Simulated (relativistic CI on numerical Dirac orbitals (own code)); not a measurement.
## One change at a time: Rn77+

Base calculation: Dirac-Coulomb-Breit CI, orbitals from a KLI potential per configuration, a model potential for QED, unscaled Slater integrals.

CI space (outside the closed core 1s2): 2s2 2p5, 2s 2p6, 2s2 2p4 3s, 2p6 3s, 2s2 2p4 3p, 2p6 3p, 2s2 2p4 3d, 2p6 3d, 2s 2p5 3s, 2s 2p5 3p, 2s 2p5 3d, 2s2 2p4 4s, 2s2 2p4 4p, 2s2 2p4 4d, 2s2 2p4 4f, 2s2 2p3 3s2. Levels of other configurations are missing.

Variants: (1) Breit term removed. Shifts of the energy above 2s2 2p5 2P°_3/2, in eV, for the lowest level and the first level of each name with at least 55 % of one term (blank where a level changes its place among those of its configuration and J or its character, or is not in the variant):

```tsv
Level	Base	Δ(1)
2s2 2p5 2P°_3/2	0.0	0.0
2s2 2p5 2P°_1/2	2818.6	+30.4
2s 2p6 2S_1/2	3430.3	+0.1
2s2 2p4 3s 4P_5/2	11446.4	+28.7
2s2 2p4 3s 2P_3/2	11460.0	+27.8
2s2 2p4 3s 2S_1/2	11528.6	+14.0
2s2 2p4 3p 2P°_1/2	11699.0	+5.9
2s2 2p4 3p 4D°_7/2	12420.5	+30.8
2s2 2p4 3d 2D_3/2	12678.0	+16.6
2s2 2p4 3d 4F_9/2	12776.9	+37.6
2s2 2p4 3d 2P_1/2	12794.5	+33.3
2s2 2p4 3s 4P_3/2	14281.6	+53.1
2s2 2p4 3s 2P_1/2	14293.5	+53.4
2s2 2p4 3s 2D_5/2	14301.1	+66.8
2s2 2p4 3s 2D_3/2	14309.7	+64.7
2s 2p5 3s 4P°_5/2	14806.0	+32.7
2s 2p5 3s 2P°_3/2	14841.4	+30.5
2s 2p5 3s 2P°_1/2	14923.0	+26.6
2s 2p5 3p 2D_3/2	15094.4	+19.6
2s2 2p4 3p 2F°_7/2	15271.3	+69.5
2s2 2p4 3d 4D_1/2	15425.0	+52.7
2s2 2p4 3d 4F_5/2	15443.1	+59.4
```

At this charge energies of transitions that change n are usually good to better than 1 %, and those within a shell (Δn = 0) to a few per cent.

Ionisation energy from the two ground configurations alone: base 22155.9 eV; Breit term removed 22194.9 eV. The NIST ASD value (theoretical) is 22160 eV.

LS names give the leading component of a level, which can be under half, so a name can repeat, a term be missing and a line seem to break the LS rules.

Run times: of two timed runs behind this, the shorter needed 0.19 s of wall time and the longer 0.42 s, on one thread (processor not recorded).
